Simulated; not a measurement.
Calculated with an electronic-structure code (gas phase, PBE0-D4/def2-TZVP geometries, no zero-point term in ΔE). CCSD(T)/CBS adds triple-zeta CCSD(T) − MP2 to the extrapolated MP2 energy (def2 sets, frozen cores). Functionals use def2-TZVPP. B3LYP here is the variant with VWN-RPA as its local correlation; programs differ in this. HSE06 is defined as in plane-wave codes. Elements past krypton have def2 core potentials. For Ge, In outer-core shells are correlated without core-valence functions, which leaves a few kJ/mol of doubt a bond. Scalar relativity is left out up to krypton. Each species was taken in one conformer, which may not be the lowest.

Consider the redistribution: `[SH][In]([SH])[Cl]` + `[CH3][GeH2][C]#N` → `[CH3][In]([SH])[Cl]` + `N#[C][GeH2][SH]`.

```csv
level,ΔE (kJ/mol),difference from CCSD(T)/CBS
PBE-D4,43.4,-5.3
B3LYP-D4,46.1,-2.6
BHLYP-D4,49.9,1.2
CAM-B3LYP-D4,47.5,-1.2
ωB97X-V,46.9,-1.8
PBE,43.4,-5.3
revPBE,43.0,-5.7
r2SCAN,46.9,-1.8
r2SCANh,47.5,-1.2
r2SCAN0,48.4,-0.3
HSE06,46.3,-2.4
BHLYP,49.7,1.0
LC-ωPBE,47.5,-1.2
HF/def2-SVP,56.1,7.4
CCSD/def2-SVP,51.9,3.2
SCS-MP2/def2-QZVPP,47.1,-1.6
CCSD(T)/CBS,48.7,0
```

Largest T1 diagnostic among the species: 0.013.

Leaving LDA and LC-ωPBE aside and taking each functional with its dispersion term where it has one, the values, not all of them listed here, spread over 7.1 kJ/mol, from revPBE-D4 to BHLYP-D4. In def2-TZVPP, CCSD(T) changes the Hartree–Fock value by −7.8 kJ/mol (the triples alone add −0.9 kJ/mol) and MP2 changes it by −8.5 kJ/mol. From BLYP to BHLYP (50 % exact exchange), in def2-TZVPP and without D4, ΔE moves by +6.0 kJ/mol.

CCSD(T)/CBS has its own doubt, a few kJ/mol and more with outer-core shells, so smaller differences from it don't rank the levels.

Wall-clock times of runs on species here (6 to 9 atoms): revPBE-D4/def2-TZVPP single point (4 runs), 1.2 to 2.6 s each on 2 to 4 threads; BHLYP-D4/def2-TZVPP single point (4 runs), 2 to 5.5 s each on 2 to 4 threads; CCSD(T)/def2-QZVPP single point, 9.5 s on one NVIDIA H100 GPU, with 2 threads; PBE0-D4/def2-TZVP vibrational analysis (4 runs), 61 s to 4.5 min each on 2 to 4 threads. They ran on Arm Neoverse V1 or Intel Xeon 6975P-C (where recorded). Some hosts and some GPUs were shared, so the times are rough. The program was a development build.
